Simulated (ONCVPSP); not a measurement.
# Np (Z = 93): one change to an ONCV potential, before and after

- Element: neptunium
- Generator: ONCVPSP 4.0.1
- Type: optimised norm-conserving Vanderbilt (ONCV)
- Functional: PBEsol
- Relativity: scalar-relativistic
- Frozen core: [Xe] 4f14 5d10
- Valence charge: 15
- Reference configuration: 5f4 6s2 6p6 6d1 7s2
- Partial waves: 6s+7s: rc 2.50 bohr, ncon 4, nbas 7, qcut 4.4 1/bohr, 2 projectors; 6p: rc 3.05 bohr, ncon 5, nbas 8, qcut 4.7 1/bohr, 2 projectors, debl 0.5 Ha; 6d: rc 3.95 bohr, ncon 5, nbas 9, qcut 3.4 1/bohr, 3 projectors, debl 3.4 Ha; 5f: rc 1.95 bohr, ncon 4, nbas 9, qcut 9.6 1/bohr, 2 projectors, debl 0.6 Ha
- Local potential: polynomial inside 1.50 bohr (lpopt 5, dvloc0 0 Ha)
- Core correction: polynomial model core, fcfact 0.3

In the p channel the program set the typed energies aside and used -0.882, 0.250 Ha.

Change: d: debl 0.3.

Cutoffs: the cutoffs (Ha) at which the residual kinetic energy of the hardest occupied pseudo-wave falls to 1 and 0.1 mHa per electron; they do not see the model core or the augmentation charge, which bear on the density cutoff. Errors are all-electron minus pseudo energies relative to the spin-unpolarised reference configuration.

Q: How do hardness, ghosts and transferability respond?

A: The potential gets neither clearly harder nor softer (34 Ha and 38 Ha → 34 Ha and 38 Ha); both files keep a bound ghost (s); of the 3 tests that both files solve, the error grows in 0 and shrinks in 3 by more than 15 % and 0.3 meV (median size 22.4 → 4.9 meV); the range in which the d phases agree widens (upper end 0.0 → 2.4).

| quantity | base | changed |
| --- | --- | --- |
| cutoff, loose | 34 Ha | 34 Ha |
| cutoff, tight | 38 Ha | 38 Ha |
| bound ghosts | s | s |
| GHOST(+) flags under 300 eV | p at 64.0 eV, d at 192.9 eV, d at 200.7 eV | p at 64.0 eV |
| tests with a reliable result | 3 of 4 | 3 of 4 |
| error for 5f4 6s2 6p6 6d1 7s1, meV [ΔE 6.86 eV] | -22 | -4.9 |
| error for 5f4 6s2 6p6 6d1 7s0, meV [ΔE 19.09 eV] | -118 | -16 |
| error for 5f4 6s2 6p6 6d1.5 7s1.5, meV [ΔE 1.04 eV] | -3.4 | -2.3 |
| s: phases at 2.54 bohr within 0.05 rad from the reference energy up to (Ha; the scan ends near 5) | 4.3 | 4.3 |
| p: phases at 3.09 bohr within 0.05 rad from the reference energy up to (Ha; the scan ends near 5) | 2.1 | 2.1 |
| d: phases at 4.00 bohr within 0.05 rad from the reference energy up to (Ha; the scan ends near 5) | 0.0 | 2.4 |
| f: phases at 1.97 bohr within 0.05 rad from the reference energy up to (Ha; the scan ends near 5) | to the end of the scan | to the end of the scan |
| rms error of d²Exc/dni dnj with the model core, mHa | 1.40 | 1.40 |

 A true bound ghost makes a file unfit for plane-wave use even where its test errors are small: the radial tests pick states by their node count and pass the ghost by.

The phases are scanned on a grid, which can step over a narrow ghost, so a range of agreement may be shorter than given.

Of two timed runs behind this, the shorter took 6.7 s of wall time and the longer 7.4 s, on one thread (processor not recorded).
